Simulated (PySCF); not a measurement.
**AtO: frontier orbitals**

r²SCAN at R = 2.052 Å; PySCF, scalar-relativistic core potentials, basis sets At cc-pVDZ-PP with ECP60, O cc-pVDZ. State: ²Π (doublet), unpaired electrons π ↑. Only the outer orbitals are listed, counted within each symmetry, core potentials removing the inner ones.

```csv
spin,orbital,occ.,ε (eV),on At (%),main shells (%)
α,5σ,1,-25.41,15,"82 O s, 12 At s"
α,6σ,1,-19.88,86,"85 At s, 13 O s"
α,7σ,1,-10.05,35,"61 O p, 33 At p"
α,3π,1,-9.82,20,"80 O p, 19 At p"
α,3π,1,-8.50,43,"56 O p, 43 At p"
α,4π,1,-6.95,81,"81 At p, 19 O p"
α,4π,1,-6.13,58,"57 At p, 42 O p"
α,8σ,0,-3.50,71,"64 At p, 30 O p"
α,9σ,0,7.02,101,94 At s
α,5π,0,9.27,99,"62 At p, 37 At d"
β,5σ,1,-23.96,27,"70 O s, 23 At s"
β,6σ,1,-19.39,76,"74 At s, 23 O s"
β,7σ,1,-9.60,40,"56 O p, 38 At p"
β,3π,1,-8.19,55,"54 At p, 45 O p"
β,3π,1,-7.83,78,"78 At p, 22 O p"
β,4π,1,-5.76,47,"53 O p, 46 At p"
β,4π,0,-4.73,25,"75 O p, 23 At p"
β,8σ,0,-3.10,65,"58 At p, 35 O p"
β,9σ,0,7.20,101,95 At s
```

Task: Which are the highest filled and the lowest empty level, where do they sit, and how wide is the gap?

Result: Highest filled β 4π at -5.76 eV (in %: 53 O p, 46 At p); lowest empty β 4π at -4.73 eV (in %: 75 O p, 23 At p); the gap at r²SCAN is 1.03 eV. Both belong to one degenerate shell, split only by its one-sided filling, so this is no excitation gap.

```
bond order (Mayer)                              : 1.37
⟨S²⟩                                            : 0.757
charge on At (Mulliken, basis-dependent)        : 0.38
charge on At (Löwdin, basis-dependent)          : 0.41
dipole moment (positive dipole means At(−)O(+)) : -2.72 D
```

Shares are Mulliken populations and can fall outside 0 to 100 %.

These are scalar-relativistic numbers at best; spin–orbit coupling would shift them, the dissociation energy most. The state is the lowest determinant that a PBE0 search found; another state may lie lower at other levels.
